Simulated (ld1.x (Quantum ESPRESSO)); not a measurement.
# Building the TM potential for Ac (Z = 89) (LDA (PZ), scalar-relativistic).

Input for ld1.x (Quantum ESPRESSO) 7.5:

```
&input
   title='Ac', zed=89., rel=1, dft='PZ', iswitch=3,
   config='[Rn] 5f-2 6d1 7s2 7p0',
   nld=4, rlderiv=3.85, eminld=-3.0, emaxld=5.0, deld=0.02
 /
 &inputp
   pseudotype=2, tm=.true., lloc=1,
   nlcc=.true., rcore=2.00,
   file_pseudopw='Ac.UPF', file_wfcaegen='ae.wfc', file_wfcncgen='nc.wfc', file_beta='beta', file_chi='chi'
 /
4
7S  1  0   2.00   0.00  3.10  3.10  0.0
6D  3  2   1.00   0.00  3.55  3.55  0.0
5F  4  3  -2.00   0.05  2.70  2.70  0.0
6P  2  1   6.00   0.00  2.40  2.40  0.0
 &test
   configts(1)='6p6 6d1 7s2 7p0'
 /
```

Command:

```bash
ld1.x < Ac.in > Ac.out
```

Output (shortened: banner, matrices, multipoles, cross overlaps and the repeated all-electron block are left out):

```
[... start of the log left out ...]

      Computing core charge for nlcc:

       r > 2.01 : true rho core
       r < 2.01 : rho core = a sin(br)/r    a=   1.59  b=   1.35

      Integrated core pseudo-charge :   2.97

      Wfc   7S  rcut= 3.115  Using Troullier-Martins method

      Wfc   6D  rcut= 3.530  Using Troullier-Martins method

      Wfc   5F  rcut= 2.681  Using Troullier-Martins method

     ------------------- End of pseudopotential generation -------------------

     Computing logarithmic derivative in   3.82911

       Warning: n=1, l=0 expected 0 nodes, found 1
       Setting wfc to zero for this iteration
       (This warning will only be printed once per wavefunction)

       Warning: n=3, l=2 expected 0 nodes, found 1
       Setting wfc to zero for this iteration
       (This warning will only be printed once per wavefunction)

       Warning: n=2, l=1 expected 0 nodes, found 1
       Setting wfc to zero for this iteration
       (This warning will only be printed once per wavefunction)

 %%%%%%%%%%%%%%%%%%%%%%%%%%%%%%%%%%%%%%%%%%%%%%%%%%%%%%%%%%%%%%%%%%%%%%%%%%%%%%
     Error in routine run_pseudo (1):
     Errors in PS-KS equation
 %%%%%%%%%%%%%%%%%%%%%%%%%%%%%%%%%%%%%%%%%%%%%%%%%%%%%%%%%%%%%%%%%%%%%%%%%%%%%%

     stopping ...
```

The run stopped because the pseudo-atom solver did not find the valence states with the expected number of nodes, which is the usual sign of a ghost state.

The run took about 0.78 s on one core of a shared server CPU.
